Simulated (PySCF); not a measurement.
H5Si2 (SMILES [SiH2][SiH3]), doublet, at the geometry of the source list; SVWN5/def2-SV(P) (PySCF).

This input is right and runs as meant.

Here is a job for PySCF.
```python
from pyscf import gto, scf, dft

mol = gto.M(
    atom='''
Si
Si 1 2.272195
H  1 1.469417 2 119.944915
H  1 1.463813 3 105.448872 2 141.144490
H  2 1.470467 1 109.831289 4 89.380077
H  2 1.466604 5 107.433701 1 -119.302199
H  2 1.469395 6 106.093838 5 112.728598
''',
    basis='def2-sv(p)',
    spin=1,
    verbose=4,
)

mf = dft.UKS(mol)
mf.xc = 'lda,vwn'
mf.kernel()
```

It converges to -579.35509 Eh.

Edit:
```diff
 mf.xc = 'lda,vwn'
+mf.grids.level = 0
 mf.kernel()
```

Task: What does the program do after this edit?

Result: grids.level = 0 is too coarse. The run ends without an error, but with the wrong result: -579.28492 Eh against -579.35509 Eh for the correct input (44.03 kcal/mol). Signs: electrons on the grid 32.986 in place of 33.000.

Edit:
```diff
     spin=1,
+    max_memory=4,
 )
```

Task: What does the program do after this edit?

Result: max_memory was typed in GB, but PySCF reads MB. The program accepts it and gives the same energy as the correct input, -579.35509 Eh, so here the slip does no harm.

Edit:
```diff
 H  1 1.463813 3 105.448872 2 141.144490
-H  2 1.470467 1 109.831289 4 89.380077
+H  2 1.470467 2 109.831289 4 89.380077
 H  2 1.466604 5 107.433701 1 -119.302199
```

Task: What does the program do after this edit?

Result: Row 5 names one atom for both the bond and the angle. The program stops before any SCF cycle: `numpy.linalg.LinAlgError: A singular matrix detected: slice(s) [0] are singular.`.
